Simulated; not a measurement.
Reactions of `B[SiH](B)F`.

Gas-phase electronic energies from the program, PBE0-D4/def2-TZVP geometries. CBS: MP2 limit from def2 TZ/QZ plus the TZ coupled-cluster correction, frozen cores. This one scheme is used for every species, atoms too. Functionals use def2-TZVPP. B3LYP here is the variant with VWN-RPA as its local correlation; programs differ in this. Open shells (•) are unrestricted, without spin–orbit coupling. Spin–orbit coupling would lower the free atoms: a little for B, F, Si. For Ge outer-core shells are correlated without core-valence functions, so the limit isn't a true one: a few kJ/mol of doubt a bond, and 10 to 20 or more in all where bonds break to atoms. Scalar relativity is left out up to krypton. Each species was taken in one conformer, which may not be the lowest.

```
                                               reaction  CCSD(T)/CBS(def2) (eV)
                  `B[SiH](B)F` → 2 B• + F• + 5 H• + Si•                   30.70
             `B[SiH](B)F` + `OBF` → `BOBF` + `B[SiH2]F`                       ?
`B[SiH](B)F` + `[OH][GeH3]` → `B[O][GeH3]` + `B[SiH2]F`                   -1.71
             `B[SiH](B)F` + CH₃OH → `B[SiH](F)OC` + BH₃                   -1.28
    `B[SiH](B)F` + `C[SiH3]` → `B[SiH](B)[SiH2]C` + H–F                    1.04
                   `B[SiH](B)F` + H₂ → `B[SiH2]B` + H–F                       ?
                 `B[SiH](B)F` + H₂O → `BO` + `B[SiH2]F`                       ?
                   `B[SiH](B)F` + H₂ → `B[SiH2]F` + BH₃                   -0.33
                `B[SiH](B)F` + NH₃ → `B[SiH](N)F` + BH₃                   -0.84
                `B[SiH](B)F` + H₂O → `B[SiH](B)O` + H–F                    0.47
```

Question: Fill in the missing values. (Estimate.)

Answer: the program gave: `B[SiH](B)F` + `OBF` → `BOBF` + `B[SiH2]F`: -1.38 eV; `B[SiH](B)F` + H₂ → `B[SiH2]B` + H–F: +1.04 eV; `B[SiH](B)F` + H₂O → `BO` + `B[SiH2]F`: -1.64 eV.

Largest T1 diagnostic: 0.015, for `B[SiH2]B`.

Wall times of runs on species here (2 to 15 atoms): PBE0-D4/def2-TZVPP single point (19 runs), 0.05 to 19 s each; PBE0-D4/def2-TZVP relaxation (19 runs), 0.15 s to 2.3 min each; CCSD(T)/def2-TZVPP single point (19 runs), 0.1 s to 20 min each; PBE0-D4/def2-TZVP vibrational analysis (18 runs), 0.15 s to 7 min each. They ran on 2 to 4 threads of various AMD EPYC, Arm Neoverse and Intel Xeon processors (where recorded). Some hosts were shared, so the times are rough. The program was a development build.
